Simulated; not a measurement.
Species: Sr20+. Configuration: [Ar] (the NIST ground configuration). Method: scalar-relativistic Kohn-Sham, r2SCAN, spin-polarised, spherical densities, finite nucleus; meta-GGA in the generalised Kohn-Sham scheme; Fermi nuclear charge, rms radius 4.224 fm; computed with a radial shooting solver on a logarithmic mesh with Libxc functionals.

Normalised radial functions P(r) = r R(r), r in bohr:

```
   r/bohr * 3d (the largest magnitude, 1.65, reaches the edge; | marks zero)
 0.004449 *
 0.004976 *
 0.005566 *
 0.006225 *
 0.006963 *
 0.007726 *
 0.008642 *
 0.009666 *
  0.01081 *
  0.01209 *
  0.01353 *
  0.01513 *
  0.01679 *
  0.01878 *
    0.021 *
  0.02349 *
  0.02628 |*
  0.02939 |*
  0.03261 |*
  0.03648 | *
   0.0408 | *
  0.04563 |  *
  0.05104 |  *
  0.05709 |   *
  0.06335 |     *
  0.07085 |      *
  0.07925 |        *
  0.08864 |           *
  0.09915 |              *
   0.1109 |                 *
   0.1231 |                     *
   0.1376 |                         *
    0.154 |                              *
   0.1722 |                                  *
   0.1926 |                                       *
   0.2154 |                                            *
    0.241 |                                                *
   0.2674 |                                                   *
   0.2991 |                                                     *
   0.3345 |                                                      *
   0.3741 |                                                     *
   0.4185 |                                                  *
   0.4681 |                                             *
   0.5194 |                                       *
   0.5809 |                                *
   0.6498 |                         *
   0.7268 |                  *
   0.8129 |            *
   0.9093 |       *
    1.009 |    *
    1.128 |  *
    1.262 |*
    1.412 |*
```

3d (empty): eigenvalue -800.44 eV, 0 radial nodes, <r> = 0.392 bohr, 90 % of the charge inside 0.604 bohr.

Time and hardware: the calculation behind this needed 0.16 s (wall time) on one thread of Arm Neoverse N1. The host was shared with other jobs, which can slow a run.
